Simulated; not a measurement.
All-electron atom: neutral protactinium in [Rn] 5f2 6d1 7s2.

Calculated with a radial shooting solver on a logarithmic mesh with Libxc functionals: scalar-relativistic Kohn-Sham, PBEsol, spin-polarised, spherical densities, finite nucleus; open shells are filled with parallel spins first (spin-orbit coupling, left out, can overturn this in heavy ions); Fermi nuclear charge, rms radius 5.6995 fm.

Energy parts (eV):
part                       energy
total                  -739712.65
kinetic                 864887.30
electron-nucleus      -1868258.66
Hartree                 276063.69
exchange-correlation    -12404.98

Orbitals (lengths in bohr, moments of r in powers of bohr; r(max) is where P^2 peaks):
1s down: occ. 1; eigenvalue (eV) -112851.9; <r> 0.01388; <r^4> 2.079e-07; r(max) 0.008293
1s up: occ. 1; eigenvalue (eV) -112851.9; <r> 0.01388; <r^4> 2.079e-07; r(max) 0.008293
2s up: occ. 1; eigenvalue (eV) -21015.13; <r> 0.05829; <r^4> 0.00002862; r(max) 0.04915
2s down: occ. 1; eigenvalue (eV) -21015.11; <r> 0.05829; <r^4> 0.00002862; r(max) 0.04915
2p up: occ. 3; eigenvalue (eV) -17538.81; <r> 0.05413; <r^4> 0.00002574; r(max) 0.04185
2p down: occ. 3; eigenvalue (eV) -17538.80; <r> 0.05413; <r^4> 0.00002574; r(max) 0.04185
3s up: occ. 1; eigenvalue (eV) -5285.485; <r> 0.1503; <r^4> 0.001011; r(max) 0.1390
3s down: occ. 1; eigenvalue (eV) -5285.334; <r> 0.1503; <r^4> 0.001011; r(max) 0.1390
3p up: occ. 3; eigenvalue (eV) -4317.133; <r> 0.1543; <r^4> 0.001195; r(max) 0.1414
3p down: occ. 3; eigenvalue (eV) -4316.977; <r> 0.1543; <r^4> 0.001195; r(max) 0.1414
3d up: occ. 5; eigenvalue (eV) -3459.247; <r> 0.1403; <r^4> 0.0009213; r(max) 0.1155
3d down: occ. 5; eigenvalue (eV) -3459.121; <r> 0.1403; <r^4> 0.0009212; r(max) 0.1155
4s up: occ. 1; eigenvalue (eV) -1336.062; <r> 0.3261; <r^4> 0.02059; r(max) 0.3097
4s down: occ. 1; eigenvalue (eV) -1335.950; <r> 0.3261; <r^4> 0.02059; r(max) 0.3097
4p up: occ. 3; eigenvalue (eV) -1019.371; <r> 0.3507; <r^4> 0.02844; r(max) 0.3305
4p down: occ. 3; eigenvalue (eV) -1019.273; <r> 0.3507; <r^4> 0.02844; r(max) 0.3305
4d up: occ. 5; eigenvalue (eV) -694.7869; <r> 0.3643; <r^4> 0.03596; r(max) 0.3337
4d down: occ. 5; eigenvalue (eV) -694.6802; <r> 0.3643; <r^4> 0.03595; r(max) 0.3337
4f up: occ. 7; eigenvalue (eV) -348.8931; <r> 0.3623; <r^4> 0.04258; r(max) 0.2906
4f down: occ. 7; eigenvalue (eV) -348.7346; <r> 0.3622; <r^4> 0.04252; r(max) 0.2907
5s up: occ. 1; eigenvalue (eV) -294.3126; <r> 0.6824; <r^4> 0.3801; r(max) 0.6464
5s down: occ. 1; eigenvalue (eV) -293.7695; <r> 0.6819; <r^4> 0.3787; r(max) 0.6461
5p up: occ. 3; eigenvalue (eV) -197.0827; <r> 0.7684; <r^4> 0.6281; r(max) 0.7181
5p down: occ. 3; eigenvalue (eV) -196.3588; <r> 0.7675; <r^4> 0.6250; r(max) 0.7176
5d up: occ. 5; eigenvalue (eV) -93.4142; <r> 0.9076; <r^4> 1.329; r(max) 0.8158
5d down: occ. 5; eigenvalue (eV) -92.4710; <r> 0.9060; <r^4> 1.320; r(max) 0.8147
6s up: occ. 1; eigenvalue (eV) -46.1219; <r> 1.509; <r^4> 9.296; r(max) 1.383
6s down: occ. 1; eigenvalue (eV) -44.8848; <r> 1.510; <r^4> 9.325; r(max) 1.383
6p up: occ. 3; eigenvalue (eV) -22.8781; <r> 1.862; <r^4> 22.92; r(max) 1.652
6p down: occ. 3; eigenvalue (eV) -21.7025; <r> 1.867; <r^4> 23.30; r(max) 1.653
7s up: occ. 1; eigenvalue (eV) -4.4185; <r> 4.062; <r^4> 530.5; r(max) 3.516
7s down: occ. 1; eigenvalue (eV) -3.8294; <r> 4.212; <r^4> 627.2; r(max) 3.611
5f up: occ. 2; eigenvalue (eV) -2.8243; <r> 1.605; <r^4> 29.74; r(max) 1.114
6d up: occ. 1; eigenvalue (eV) -2.7125; <r> 3.251; <r^4> 302.9; r(max) 2.456
6d down: occ. 0; eigenvalue (eV) -1.9011; <r> 3.467; <r^4> 434.7; r(max) 2.500
5f down: occ. 0; eigenvalue (eV) -1.6646; <r> 1.636; <r^4> 38.33; r(max) 1.111
7p up: occ. 0; eigenvalue (eV) -1.2480; <r> 5.946; <r^4> 2738; r(max) 4.911
7p down: occ. 0; eigenvalue (eV) -0.9795; <r> 6.330; <r^4> 3651; r(max) 5.128

The highest occupied level is 6d up at -2.713 eV. For comparison, the ionisation energy in NIST's Atomic Spectra Database is 5.9 eV (semi-empirical). In exact Kohn-Sham theory the highest level is minus the ionisation energy, but local and semilocal functionals leave it too shallow, through self-interaction and a potential that decays too fast; potentials with the right tail come closer. The electron density at the nucleus is 6.289e+06 e/bohr^3 (large components only). The density falls to 0.001 e/bohr^3 at r = 5.41 bohr.

Run time: the run behind this needed 0.47 s (wall time) on one thread (processor not recorded).
